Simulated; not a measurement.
C₂H₅NSi, SMILES `C1=C[SiH2]N1`. The species carries charge 0 and has multiplicity 1.

| atom | x (Å) | y (Å) | z (Å) |
| --- | --- | --- | --- |
| C1 | 0.401 | -0.273 | 0.984 |
| C2 | 1.185 | 0.101 | -0.051 |
| Si3 | -0.382 | 0.364 | -0.971 |
| N4 | -0.952 | -0.043 | 0.660 |
| H5 | 0.680 | -0.663 | 1.963 |
| H6 | 2.259 | 0.165 | -0.085 |
| H7 | -0.790 | 1.708 | -1.457 |
| H8 | -0.760 | -0.642 | -1.999 |
| H9 | -1.641 | -0.717 | 0.955 |

(1) List the harmonic frequencies (cm⁻¹, unscaled) at PBE0-D4/def2-TZVP. (Best estimate.)

(2) Is this a minimum?

(3) Give the ideal-gas thermochemistry at 298.15 K and 1 bar (rigid rotor, harmonic oscillator; point group C1, symmetry number 1).

(4) Rotational constants (cm⁻¹)?

Answers

(1) The program gave: 283, 503, 607, 623, 669, 691, 722, 772, 882, 959, 972, 1059, 1103, 1245, 1310, 1566, 2220, 2225, 3138, 3291, 3625.

(2) Yes, all 21 modes are real.

(3) Zero-point energy 170.3 kJ/mol; H(298) − E = 184.4 kJ/mol; entropy 283.0 J/(mol·K), of which translation 162.0, rotation 101.1, vibration 19.9; G(298) − E = 100.1 kJ/mol.

(4) 0.3771, 0.2551, 0.1618.

Wall times of runs on this molecule (9 atoms): PBE0-D4/def2-TZVP relaxation, 43 s; PBE0-D4/def2-TZVP vibrational analysis, 3.4 min. They ran on 2 threads of Arm Neoverse N1. The hosts were shared, and the program was a development build.
